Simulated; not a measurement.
All-electron atom: At II in [Kr] 4d10 4f14 5s2 5p5 5d10 6s2 6p5 (not the ground configuration). Calculated with a radial shooting solver on a logarithmic mesh with Libxc functionals: scalar-relativistic Kohn-Sham, LDA (Slater exchange, Perdew-Wang correlation), spin-polarised, spherical densities, finite nucleus; open shells are filled with parallel spins first (spin-orbit coupling, left out, can overturn this in heavy ions); Fermi nuclear charge, rms radius 5.5391 fm.

Normalised radial functions P(r) = r R(r), r in bohr:

r         5p down    5d up  6p down
0.001074   0.0040   0.0000   0.0014
0.001455   0.0066   0.0000   0.0023
0.001957   0.0107   0.0001   0.0037
0.002652   0.0174   0.0002   0.0061
0.003594   0.0282   0.0005   0.0099
0.004832   0.0448   0.0010   0.0157
0.006548   0.0709   0.0022   0.0249
0.008874   0.1097   0.0050   0.0385
0.01193    0.1623   0.0105   0.0569
0.01617    0.2304   0.0223   0.0807
0.02174    0.3006   0.0448   0.1053
0.02946    0.3496   0.0871   0.1224
0.03993    0.3271   0.1573   0.1143
0.05369    0.1836   0.2537   0.0637
0.07276   -0.0987   0.3580  -0.0355
0.09861   -0.4033   0.4002  -0.1417
0.1326    -0.4747   0.2848  -0.1646
0.1797    -0.1116  -0.0425  -0.0341
0.2416     0.4795  -0.4320   0.1723
0.3274     0.6962  -0.5743   0.2334
0.4437     0.1006  -0.2090  -0.0001
0.5966    -0.8248   0.4729  -0.3110
0.8085    -1.2696   1.0147  -0.3306
1.087     -0.9756   1.0514   0.0467
1.473     -0.4346   0.7008   0.5322
1.997     -0.1105   0.3116   0.7495
2.684     -0.0155   0.0928   0.6309
3.638     -0.0009   0.0158   0.3526
4.93      0.0000   0.0013   0.1262
6.629     0.0000   0.0000   0.0274

5p down: eigenvalue -132.66 eV, 3 radial nodes at r = 0.0662, 0.190, 0.458 bohr, <r> = 0.888 bohr, 90 % of the charge inside 1.27 bohr. 5d up: eigenvalue -55.019 eV, 2 radial nodes at r = 0.174, 0.489 bohr, <r> = 1.10 bohr, 90 % of the charge inside 1.62 bohr. 6p down: eigenvalue -15.698 eV, 4 radial nodes at r = 0.0660, 0.189, 0.444, 1.06 bohr, <r> = 2.38 bohr, 90 % of the charge inside 3.49 bohr.

Timing: the run behind this needed 0.29 s on one thread (processor not recorded).
